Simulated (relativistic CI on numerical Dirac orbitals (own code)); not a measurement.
Slater and spin-orbit integrals, Bh CII

Calculated at this level of theory: Dirac-Coulomb-Breit CI, KLI orbitals optimised for each configuration, a model potential for QED, unscaled Slater integrals (own radial code, finite nucleus).

Slater integrals F^k, G^k are unscaled and averaged over j, outside the closed core 1s2; ζ comes from projecting the Hamiltonian with its Breit term on Σ l·s of the shell.

- 2s²2p²: F^2(2p,2p) = 2.1634e+06, ζ(2p) = 4.7406e+07 cm⁻¹; <r>(2p) = 0.04131, <r^2>(2p) = 0.002142 (bohr units).
- 2s2p³: F^2(2p,2p) = 2.1629e+06, G^1(2s,2p) = 2.4823e+06, ζ(2p) = 4.7402e+07 cm⁻¹; <r>(2s) = 0.04282, <r^2>(2s) = 0.002244, <r>(2p) = 0.04132, <r^2>(2p) = 0.002143 (bohr units).
- 2p⁴: F^2(2p,2p) = 2.1614e+06, ζ(2p) = 4.7398e+07 cm⁻¹; <r>(2p) = 0.04135, <r^2>(2p) = 0.002146 (bohr units).

Averages of the first 10 configurations, taken without configuration mixing, which lowers the lowest level and can move excited configurations by several eV; other configurations of the list can lie among them:

```
Configuration  Parity  States  Average energy above the lowest level (eV)
       2s²2p²    even      15                                     11674.4
        2s2p³     odd      40                                     18099.7
          2p⁴    even      15                                     24632.2
      2s²2p3s     odd      12                                     32563.3
      2s²2p3p    even      36                                     34467.6
      2s²2p3d     odd      60                                     35776.3
        2p³3s     odd      40                                     45446.0
        2p³3p    even     120                                     47323.4
      2s2p²3s    even      60                                     38950.9
        2p³3d     odd     200                                     48635.7
```

Time and hardware: the run behind this needed 0.81 s (wall time) on one thread (processor not recorded).
